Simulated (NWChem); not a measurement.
```
      SMILES  formula  geometry optimised at
-  ---------  -------  ---------------------
A  [I][ZrH3]    ZrH3I          PBE0/def2-SVP
B    [SiH3]I    SiH3I          PBE0/def2-SVP
C     IB(I)I      BI3          PBE0/def2-SVP
D  [I][HfH3]    HfH3I          PBE0/def2-SVP
```

Q: Rank by lowest singlet excitation energy, lowest first, as NWChem gives it at PBE0/def2-SVPD, TDA; def2 core potentials past Kr.

A: C (3.50 eV), A (3.97 eV), D (4.31 eV), B (5.42 eV)
